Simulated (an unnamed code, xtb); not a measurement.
## Isomers of C5H9BF2 in order of energy

9 gas-phase structures of C5H9BF2, from a drawn sample of its isomers (lower ones may exist). Each was relaxed with GFN2-xTB; where two conformers were screened, the lower at r2SCAN-D4/def2-SVP//GFN2-xTB is listed:

A. `C/C=C\[C@H](C)B(F)F`, a singlet
B. `C/C=C(\CC)B(F)F`, a singlet
C. `C[C@@H]1CC[C@@H]1B(F)F`, a singlet
D. `CC/C=C\CB(F)F`, a singlet
E. `C=CC[C@H](C)B(F)F`, a singlet
F. `CCC/C=C/B(F)F`, a singlet
G. `C/C=C/[C@H](C)B(F)F`, a singlet
H. `CC1(B(F)F)CCC1`, a singlet
I. `C[C@H]1C[C@H](B(F)F)C1`, a singlet

Question: Estimate their order in r2SCAN-D4/def2-SVP//GFN2-xTB energy at these geometries, lowest first.

Answer: Calculated order at r2SCAN-D4/def2-SVP//GFN2-xTB: B (0.000), F (0.041), G (0.216), D (0.220), A (0.249), C (0.350), I (0.383), E (0.395), H (0.410) eV. Less than 1 kcal/mol parts B and F; G and D; D and A; C and I; I and E; E and H, so the order within those pairs means little.

Energies above the lowest of each column, in eV; the last columns are at r2SCAN-D4/def2-SVP geometries and were run for some of them only (a dash: not run or not comparable):

```json
{"structure": "B", "GFN2-xTB": "0.290", "HF/STO-3G": "0.714", "r2SCAN-D4/def2-SVP//GFN2-xTB": "0.000", "r2SCAN-D4/def2-SVP": "0.000", "CCSD(T)/def2-SVP + ΔMP2/def2-TZVPP": "0.000"}
{"structure": "F", "GFN2-xTB": "0.328", "HF/STO-3G": "0.698", "r2SCAN-D4/def2-SVP//GFN2-xTB": "0.041", "r2SCAN-D4/def2-SVP": "0.077", "CCSD(T)/def2-SVP + ΔMP2/def2-TZVPP": "0.028"}
{"structure": "G", "GFN2-xTB": "0.461", "HF/STO-3G": "0.884", "r2SCAN-D4/def2-SVP//GFN2-xTB": "0.216", "r2SCAN-D4/def2-SVP": "0.227", "CCSD(T)/def2-SVP + ΔMP2/def2-TZVPP": "0.198"}
{"structure": "D", "GFN2-xTB": "0.470", "HF/STO-3G": "0.888", "r2SCAN-D4/def2-SVP//GFN2-xTB": "0.220", "r2SCAN-D4/def2-SVP": "0.235", "CCSD(T)/def2-SVP + ΔMP2/def2-TZVPP": "0.206"}
{"structure": "A", "GFN2-xTB": "0.501", "HF/STO-3G": "0.975", "r2SCAN-D4/def2-SVP//GFN2-xTB": "0.249", "r2SCAN-D4/def2-SVP": "0.239", "CCSD(T)/def2-SVP + ΔMP2/def2-TZVPP": "0.227"}
{"structure": "C", "GFN2-xTB": "0.000", "HF/STO-3G": "0.019", "r2SCAN-D4/def2-SVP//GFN2-xTB": "0.350", "r2SCAN-D4/def2-SVP": "0.368", "CCSD(T)/def2-SVP + ΔMP2/def2-TZVPP": "–"}
{"structure": "I", "GFN2-xTB": "0.011", "HF/STO-3G": "0.000", "r2SCAN-D4/def2-SVP//GFN2-xTB": "0.383", "r2SCAN-D4/def2-SVP": "–", "CCSD(T)/def2-SVP + ΔMP2/def2-TZVPP": "–"}
{"structure": "E", "GFN2-xTB": "0.652", "HF/STO-3G": "1.071", "r2SCAN-D4/def2-SVP//GFN2-xTB": "0.395", "r2SCAN-D4/def2-SVP": "–", "CCSD(T)/def2-SVP + ΔMP2/def2-TZVPP": "–"}
{"structure": "H", "GFN2-xTB": "0.054", "HF/STO-3G": "0.071", "r2SCAN-D4/def2-SVP//GFN2-xTB": "0.410", "r2SCAN-D4/def2-SVP": "–", "CCSD(T)/def2-SVP + ΔMP2/def2-TZVPP": "–"}
```

CCSD(T)/def2-SVP + ΔMP2/def2-TZVPP puts B lowest of those it was run on, with F within 1 kcal/mol; GFN2-xTB picks C, HF/STO-3G picks I. Flexible structures stand in one conformer each, not always the lowest. Frequencies (GFN2-xTB) were run for A, B, D, F, G alone. ΔMP2 is the change of the MP2 energy from the smaller to the larger basis.

Over these structures GFN2-xTB departs from r2SCAN-D4/def2-SVP//GFN2-xTB by 0.277 eV on average once a common shift is removed. The r2SCAN-D4/def2-SVP//GFN2-xTB energy: about 2.1 s on a shared host (unnamed code, xtb 6.7.1).

Hardware used for the timed runs behind this: 4 threads of Arm Neoverse V2. The machines were shared, and the unnamed code was a development build.
